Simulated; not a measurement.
All-electron atom: Am45+ in [Kr] 4d10 4f4.

All-electron calculation, scalar-relativistic Kohn-Sham, PBE, spin-polarised, spherical densities, finite nucleus; open shells are filled with parallel spins first (spin-orbit coupling, left out, can overturn this in heavy ions); Fermi nuclear charge, rms radius 5.9048 fm. Program: a radial shooting solver on a logarithmic mesh with Libxc functionals.

Energy parts (Ry):
part                        energy
total                  -58190.9072
kinetic                 69742.9177
electron-nucleus      -140745.9842
Hartree                 13650.2525
exchange-correlation     -838.0931

Orbitals (lengths in bohr, moments of r in powers of bohr; <r^-3> diverges for s and p1/2):
| orbital | occ. | eigenvalue (Ry) | <r^-3> |
|---|---|---|---|
| 1s down | 1 | -9361.768 | - |
| 1s up | 1 | -9361.767 | - |
| 2s up | 1 | -1889.555 | - |
| 2s down | 1 | -1889.535 | - |
| 2p up | 3 | -1578.608 | 54520 |
| 2p down | 3 | -1578.590 | 54520 |
| 3s up | 1 | -587.9772 | - |
| 3s down | 1 | -587.4547 | - |
| 3p up | 3 | -501.9735 | 13560 |
| 3p down | 3 | -501.4130 | 13580 |
| 3d up | 5 | -431.5043 | 1462 |
| 3d down | 5 | -431.0716 | 1465 |
| 4s up | 1 | -246.4439 | - |
| 4s down | 1 | -245.7242 | - |
| 4p up | 3 | -216.4453 | 4168 |
| 4p down | 3 | -215.7885 | 4149 |
| 4d up | 5 | -188.8519 | 434.4 |
| 4d down | 5 | -188.1930 | 432.0 |
| 4f up | 4 | -162.6934 | 106.4 |
| 4f down | 0 | -161.8915 | 106.0 |

The highest occupied level is 4f up at -2213.6 eV. The electron density at the nucleus is 8.741e+06 e/bohr^3 (large components only). For comparison, the ionisation energy in NIST's Atomic Spectra Database is 2240 eV (theoretical). In exact Kohn-Sham theory the highest level is minus the ionisation energy; the functional's error, spin-orbit coupling or QED terms that a run lacks, the filling of open shells and the uncertainty of a tabulated value can all part the two.

Time and hardware: the run behind this took 0.21 s (wall time) on one thread (processor not recorded).
